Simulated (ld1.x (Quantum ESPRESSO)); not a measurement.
Building the PAW potential for plutonium (Pu) (LDA (PZ), scalar-relativistic).

ld1.x (Quantum ESPRESSO) 7.5 was run on this input:

```
&input
   title='Pu', zed=94., rel=1, dft='PZ', iswitch=3,
   config='[Rn] 5f6 6d0 7s0 7p0',
   nld=4, rlderiv=2.70, eminld=-11.0, emaxld=5.0, deld=0.04
 /
 &inputp
   pseudotype=3, lpaw=.true., tm=.true., lloc=-1, rcloc=1.65,
   nlcc=.true., new_core_ps=.true., rcore=0.60,
   which_augfun='GAUSS', rmatch_augfun=0.95,
   file_pseudopw='Pu.UPF', file_wfcaegen='ae.wfc', file_wfcncgen='nc.wfc', file_beta='beta', file_chi='chi', file_wfcusgen='us.wfc'
 /
8
6S  1  0   2.00   0.00  2.05  2.40  0.0
7S  2  0   0.00   0.00  2.05  2.40  0.0
6P  2  1   6.00   0.00  2.25  2.50  0.0
7P  3  1   0.00   0.00  2.25  2.50  0.0
5D  3  2  10.00   0.00  1.25  1.50  0.0
6D  4  2   0.00   0.00  1.25  1.50  0.0
5F  4  3   6.00   0.00  1.00  1.30  0.0
5F  4  3   0.00   1.15  1.00  1.30  0.0
 &test
   configts(1)='5d10 5f6 6s2 6p6 6d0 7s0 7p0'
 /
```

Command:

```bash
ld1.x < Pu.in > Pu.out
```

Output (shortened: banner, matrices, multipoles, cross overlaps and the repeated all-electron block are left out):

```
Program LD1 v.7.5
     --------------------------- All-electron run ----------------------------

     Pu
     scalar relativistic calculation

     atomic number is 94.00
     dft =PZ   lsd =0 sic =0 latt =0  beta=0.20 tr2=1.0E-14
     Exchange-correlation= PZ
                           (   1   1   0   0   0   0   0)
     mesh =1293 r(mesh) = 100.15362 a.u. xmin = -7.00 dx = 0.01250
     1 Ry =  13.60569312 eV, c = 137.03599908

     n l     nl                  e(Ry)          e(Ha)          e(eV)
     1 0     1S 1( 2.00)     -8991.3494     -4495.6747   -122333.5411
     2 0     2S 1( 2.00)     -1695.8292      -847.9146    -23072.9321
     2 1     2P 1( 6.00)     -1397.4535      -698.7268    -19013.3238
     3 0     3S 1( 2.00)      -431.7465      -215.8732     -5874.2100
     3 1     3P 1( 6.00)      -349.4270      -174.7135     -4754.1964
     4 0     4S 1( 2.00)      -111.9714       -55.9857     -1523.4485
     4 1     4P 1( 6.00)       -85.1213       -42.5607     -1158.1343
     3 2     3D 1(10.00)      -280.6019      -140.3010     -3817.7835
     5 0     5S 1( 2.00)       -25.7823       -12.8912      -350.7863
     5 1     5P 1( 6.00)       -17.3650        -8.6825      -236.2624
     4 2     4D 1(10.00)       -59.0114       -29.5057      -802.8905
     6 0     6S 1( 2.00)        -4.6112        -2.3056       -62.7382
     5 2     5D 1(10.00)        -8.7699        -4.3849      -119.3202
     4 3     4F 1(14.00)       -31.6113       -15.8056      -430.0935
     6 1     6P 1( 6.00)        -2.6443        -1.3221       -35.9771
     5 3     5F 1( 6.00)        -1.1355        -0.5677       -15.4491
     6 2     6D 1( 0.00)        -0.9814        -0.4907       -13.3526
     7 0     7S 1( 0.00)        -1.0829        -0.5414       -14.7334
     7 1     7P 1( 0.00)        -0.7072        -0.3536        -9.6218

     final scf error:  6.1E-15 reached in  27 iterations

     Etot =  -59111.549926 Ry,  -29555.774963 Ha, -804253.608311 eV

     Ekin =   70268.102159 Ry,   35134.051079 Ha,  956046.234305 eV
     Encl = -150283.606215 Ry,  -75141.803107 Ha,-2044712.627577 eV
     Eh   =   21856.187311 Ry,   10928.093655 Ha,  297368.577389 eV
     Exc  =    -952.233180 Ry,    -476.116590 Ha,  -12955.792429 eV

     normalization and overlap integrals

     s(1S/1S) =  1.000000  <r> =   0.0132  <r2> =    0.0002  r(max) =   0.0078
     s(2S/2S) =  1.000000  <r> =   0.0554  <r2> =    0.0037  r(max) =   0.0465
     s(2P/2P) =  1.000000  <r> =   0.0520  <r2> =    0.0033  r(max) =   0.0400
     s(3S/3S) =  1.000000  <r> =   0.1431  <r2> =    0.0235  r(max) =   0.1329
     s(3P/3P) =  1.000000  <r> =   0.1480  <r2> =    0.0254  r(max) =   0.1362
     s(4S/4S) =  1.000000  <r> =   0.3093  <r2> =    0.1079  r(max) =   0.2957
     s(4P/4P) =  1.000000  <r> =   0.3343  <r2> =    0.1268  r(max) =   0.3148
     s(3D/3D) =  1.000000  <r> =   0.1347  <r2> =    0.0212  r(max) =   0.1115
     s(5S/5S) =  1.000000  <r> =   0.6386  <r2> =    0.4558  r(max) =   0.6106
     s(5P/5P) =  1.000000  <r> =   0.7208  <r2> =    0.5832  r(max) =   0.6748
     s(4D/4D) =  1.000000  <r> =   0.3464  <r2> =    0.1380  r(max) =   0.3188
     s(6S/6S) =  1.000000  <r> =   1.4145  <r2> =    2.2363  r(max) =   1.2927
     s(5D/5D) =  1.000000  <r> =   0.8437  <r2> =    0.8088  r(max) =   0.7647
     s(4F/4F) =  1.000000  <r> =   0.3405  <r2> =    0.1354  r(max) =   0.2744
     s(6P/6P) =  1.000000  <r> =   1.7639  <r2> =    3.5004  r(max) =   1.5593
     s(5F/5F) =  1.000000  <r> =   1.3835  <r2> =    2.3880  r(max) =   0.9942
     s(6D/6D) =  1.000000  <r> =   2.7539  <r2> =    8.6912  r(max) =   2.2687
     s(7S/7S) =  1.000000  <r> =   3.4352  <r2> =   13.1352  r(max) =   3.1009
     s(7P/7P) =  1.000000  <r> =   4.4420  <r2> =   22.0341  r(max) =   4.0318

     ------------------------ End of All-electron run ------------------------

     --------------------- Generating PAW atomic setup --------------------

      Generating local potential from pseudized AE potential:
      Matching radius rcloc =   1.6500

      Local pseudo, rcloc= 1.660 Estimated cut-off energy=     8.82 Ry

      Computing core charge for nlcc:

       r > 0.60 : true rho core
      Core charge pseudized with two Bessel functions
      Integrated core pseudo-charge :  27.49
      Wfc-us  6S rcutus= 2.415  Estimated cut-off energy=     9.73 Ry
      Wfc-us  7S rcutus= 2.415  Estimated cut-off energy=    19.79 Ry
      Wfc-us  6P rcutus= 2.476  Estimated cut-off energy=    13.72 Ry
      Wfc-us  7P rcutus= 2.476  Estimated cut-off energy=    24.63 Ry
      Wfc-us  5D rcutus= 1.502  Estimated cut-off energy=    55.57 Ry
      Wfc-us  6D rcutus= 1.502  Estimated cut-off energy=    44.75 Ry
      Wfc-us  5F rcutus= 1.293  Estimated cut-off energy=    93.01 Ry
      Wfc-us  5F rcutus= 1.293  Estimated cut-off energy=   102.86 Ry

     Required augmentation: GAUSS   radius:    0.950000
     Message from routine us2paw:
     GAUSS augmentation functions are ususally harder than BESSEL; use BESSEL instead unless you have discontinuity in local potential

     Estimated PAW energy =-1424.934236 Ryd

     ------------------- End of pseudopotential generation -------------------

     Computing logarithmic derivative in   2.68579
     Computing logarithmic derivative in   2.68579
     Computing the partial wave expansion
     R is outside the sphere for l=    0 j= 0.00
     R is outside the sphere for l=    0 j= 0.00
     R is outside the sphere for l=    1 j= 0.00
     R is outside the sphere for l=    1 j= 0.00
     R is outside the sphere for l=    2 j= 0.00
     R is outside the sphere for l=    2 j= 0.00
     R is outside the sphere for l=    3 j= 0.00
     R is outside the sphere for l=    3 j= 0.00

     ---------------------- Testing the pseudopotential ----------------------

     Pu
     scalar relativistic calculation

     atomic number is 94.00   valence charge is 26.00
     dft = SLA  PZ   NOGX NOGC   lsd =0 sic =0 latt =0  beta=0.20 tr2=1.0E-14
     mesh =1293 r(mesh) = 100.15362 xmin = -7.00 dx = 0.01250

     n l     nl             e AE (Ry)        e PS (Ry)    De AE-PS (Ry)
     3 2     5D   1(10.00)       -8.76988       -8.76987       -0.00001
     4 3     5F   1( 6.00)       -1.13549       -1.13548       -0.00000
     1 0     6S   1( 2.00)       -4.61118       -4.61117       -0.00000
     2 1     6P   1( 6.00)       -2.64427       -2.64427        0.00000
     4 2     6D   1( 0.00)       -0.98139       -0.98137       -0.00002
     2 0     7S   1( 0.00)       -1.08289       -1.08289        0.00000
     3 1     7P   1( 0.00)       -0.70719       -0.70719       -0.00000

     eps = 7.7E-15  iter = 11

     Etot =  -59111.549926 Ry,  -29555.774963 Ha, -804253.608311 eV
     Etotps = -1424.934206 Ry,    -712.467103 Ha,  -19387.217528 eV

     Ekin =     896.475651 Ry,     448.237826 Ha,   12197.172602 eV
     Encl =   -1791.261232 Ry,    -895.630616 Ha,  -24371.350625 eV
     Ehrt =     422.084572 Ry,     211.042286 Ha,    5742.753152 eV
     Ecxc =    -952.233197 Ry,    -476.116598 Ha,  -12955.792657 eV
     (Ecc =    -115.812595 Ry,     -57.906298 Ha,   -1575.710632 eV)

     ---------------------- End of pseudopotential test ----------------------
```

Note: ghost state, extra bound levels that the all-electron valence spectrum of the same l lacks: s at -62.2 eV. A true bound ghost makes a file unfit for plane-wave use.

Generation and configuration tests took about 1.3 s on one core of a shared server CPU.

Transferability test of the new file with ld1.x, input:

```
&input
   title='Pu', zed=94., rel=1, dft='PZ', iswitch=2,
   config='[Rn] 5f6 6d0 7s0 7p0'
 /
 &test
   file_pseudo='Pu.UPF', nconf=10,
   configts(1)='5d10 5f6 6s2 6p6 6d0 7s0 7p0',
   configts(2)='5d10 5f6 6s2 6p6 6d0 7s2 7p0',
   configts(3)='5d10 5f6 6s2 6p6 6d0 7s1 7p0',
   configts(4)='5d10 5f5 6s2 6p6 6d0 7s0 7p0',
   configts(5)='5d10 5f5 6s2 6p6 6d1 7s1 7p0',
   configts(6)='5d10 5f7 6s2 6p6 6d0 7s0 7p0',
   configts(7)='5d10 5f6 6s2 6p6 6d0.5 7s1.5 7p0',
   configts(8)='5d10 5f6 6s2 6p6 6d1 7s0 7p0',
   configts(9)='5d10 5f6 6s2 6p6 6d0 7s0 7p0', lsdts(9)=1,
   configts(10)='5d10 5f6 6s2 6p6 6d0 7s2 7p0', lsdts(10)=1
 /
```

```bash
ld1.x < Pu.test.in > Pu.test.out
```

Pseudopotential blocks of its output, shortened (energy terms left out):

```
     ---------------------- Testing the pseudopotential ----------------------

     n l     nl             e AE (Ry)        e PS (Ry)    De AE-PS (Ry)
     3 2     5D   1(10.00)       -8.76988       -8.76987       -0.00001
     4 3     5F   1( 6.00)       -1.13549       -1.13548       -0.00000
     1 0     6S   1( 2.00)       -4.61118       -4.61117       -0.00000
     2 1     6P   1( 6.00)       -2.64427       -2.64427        0.00000
     4 2     6D   1( 0.00)       -0.98139       -0.98137       -0.00002
     2 0     7S   1( 0.00)       -1.08289       -1.08289        0.00000
     3 1     7P   1( 0.00)       -0.70719       -0.70719       -0.00000

     eps = 7.7E-15  iter = 11

     Etot =  -59111.549926 Ry,  -29555.774963 Ha, -804253.608311 eV
     Etotps = -1424.934206 Ry,    -712.467103 Ha,  -19387.217527 eV

     ---------------------- End of pseudopotential test ----------------------
```

The test run then stopped with an error in new_paw_hamiltonian: “negative rho”.
